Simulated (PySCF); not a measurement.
# Spinor energies of Ra⁶⁴⁺ (radium, charge +64)

Start: [Ar] 3d6; 3d3/2 filled at m_j = -3/2, -1/2, +1/2, +3/2; 3d5/2 filled at m_j = +3/2, +5/2. Calculated with PySCF 2.14 in an even-tempered Gaussian basis (15 s from 21 bohr⁻², ratio 2.8; 13 p from 28 bohr⁻², ratio 2.8; 8 d from 28 bohr⁻², ratio 2.8; 3 f from 93 bohr⁻², ratio 3): generalised Hartree-Fock with the X2C-1e Hamiltonian and a Gaussian nucleus; one run each with spin-orbit coupling (SO) switched off, then screened by Boettger's factors.

```
spinor shell  electrons  ε, spin-free (eV)  ε, screened SO (eV)  weight of nominal j (screened SO)  rms radius, screened SO (bohr)
       1s1/2          2          -109091.7            -109026.1                              1.000                          0.0163
       2s1/2          2           -23802.9             -23778.8                              1.000                          0.0658
       2p1/2          2           -20800.5             -23076.8                              1.000                          0.0553
       3s1/2          2            -8890.8              -8883.2                              1.000                           0.163
       3p1/2          2            -8014.5              -8597.7                              1.000                           0.155
       3p3/2          4            -8014.5              -7790.6                              1.000                           0.172
       3d3/2          4            -7306.3              -7392.6                              0.998                           0.146
       3d5/2          2            -7306.3              -7228.4                              0.998                           0.150
```

(1) Where does 2p3/2 lie, and what is the 2p spin-orbit splitting (screened SO)?

| quantity | spin-free | screened SO |
| --- | --- | --- |
| E (hartree) | -20882.27935 | -20950.05121 |
| M_J | 4 | 4 |
| ⟨J²⟩ | 20.000 | 20.002 |
| ⟨L²⟩ | 6.000 | 13.717 |
| ⟨S²⟩ | 6.000 | 2.747 |

Each row is a mean over spinors that exchange with the open shell spreads, by up to 47.169 eV (3p3/2).

Breit and QED terms are absent; they matter most for the inner s and p1/2 levels.

Densities and radii are taken from the X2C orbitals without a picture-change correction, which distorts them close to the nucleus.

Without spin-orbit coupling the j labels of p, d and f shells carry no meaning; the spin-free column gives the mean over the occupied spinors of each nl shell.

Answers

(1) At -19951.9 eV, 3124.9 eV above 2p1/2.

Time and hardware: of two timed runs behind this, the shorter needed 5.5 s of wall time and the longer 15 s, on one thread of Arm Neoverse V1. The hosts were shared with other jobs, which can slow a run. Work shared with other runs, such as the integrals, isn't counted.
